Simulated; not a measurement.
In(H2S)Et3 (C₆H₁₇InS). Charge 0, multiplicity 1. Geometry r2SCAN-D4/def2-SVP.

```xyz
25

In   -0.062   -0.286   -0.072
S     0.255    2.494   -0.917
H    -0.841    2.444   -1.710
H    -0.458    2.964    0.132
C    -1.847    0.187    1.142
C    -2.518   -1.040    1.762
H    -2.564    0.725    0.495
H    -1.548    0.898    1.934
H    -3.411   -0.779    2.361
H    -2.852   -1.759    0.994
H    -1.836   -1.587    2.435
C     1.897   -0.355    0.929
C     2.101    0.767    1.947
H     2.683   -0.329    0.153
H     1.990   -1.340    1.421
H     3.082    0.709    2.454
H     2.055    1.766    1.475
H     1.331    0.753    2.738
C    -0.299   -1.017   -2.136
C     0.889   -0.694   -3.042
H    -1.236   -0.601   -2.547
H    -0.457   -2.110   -2.087
H     0.754   -1.071   -4.073
H     1.066    0.393   -3.126
H     1.826   -1.132   -2.661
```

In the def2 sets In takes a core potential; there is no spin–orbit coupling.

(1) Estimate the orbital energies around the gap (eV) with PBE-D4/def2-SVP, PBE-D4/def2-TZVP, BLYP-D4/def2-TZVP, PBE0-D4/def2-SVP, PBE0-D4/def2-TZVP.

Answers

(1) 
```tsv
orbital	PBE-D4/def2-SVP	PBE-D4/def2-TZVP	BLYP-D4/def2-TZVP	PBE0-D4/def2-SVP	PBE0-D4/def2-TZVP
HOMO−13	-9.98	-10.10	-9.98	-11.62	-11.69
HOMO−12	-9.64	-9.76	-9.64	-11.17	-11.24
HOMO−11	-9.52	-9.64	-9.53	-11.11	-11.18
HOMO−10	-9.45	-9.57	-9.46	-11.02	-11.10
HOMO−9	-8.64	-8.73	-8.60	-10.12	-10.16
HOMO−8	-8.41	-8.51	-8.39	-9.91	-9.95
HOMO−7	-8.37	-8.47	-8.36	-9.86	-9.91
HOMO−6	-7.95	-8.05	-7.95	-9.37	-9.43
HOMO−5	-7.72	-7.85	-7.79	-9.19	-9.26
HOMO−4	-7.71	-7.83	-7.77	-9.18	-9.25
HOMO−3	-7.62	-7.75	-7.69	-9.08	-9.16
HOMO−2	-6.78	-6.90	-6.76	-8.05	-8.11
HOMO−1	-4.98	-5.09	-4.95	-6.14	-6.20
HOMO	-4.94	-5.05	-4.91	-6.10	-6.16
LUMO	-0.94	-1.35	-1.27	0.06	-0.35
LUMO+1	-0.66	-0.99	-0.96	0.17	-0.17
LUMO+2	-0.44	-0.73	-0.67	0.35	0.01
LUMO+3	0.59	0.13	0.20	1.54	0.84
LUMO+4	0.98	0.21	0.28	1.76	0.92
LUMO+5	1.10	0.30	0.37	1.86	1.09
```

Wall-clock times with 25 atoms in the input: PBE-D4/def2-SVP single point, 3.5 s; PBE0-D4/def2-SVP single point, 6 s; PBE-D4/def2-TZVP single point, 6.5 s; BLYP-D4/def2-TZVP single point, 8 s; PBE0-D4/def2-TZVP single point, 20 s. They ran on 4 threads of Arm Neoverse V2. Launch command: `dft run in.yaml --threads 4 --pin off --events-out ev --progress --plain --max-ram 6963MiB`. Each time covers all that its run computed. The hosts were shared, so the times are rough. The program was a development build.
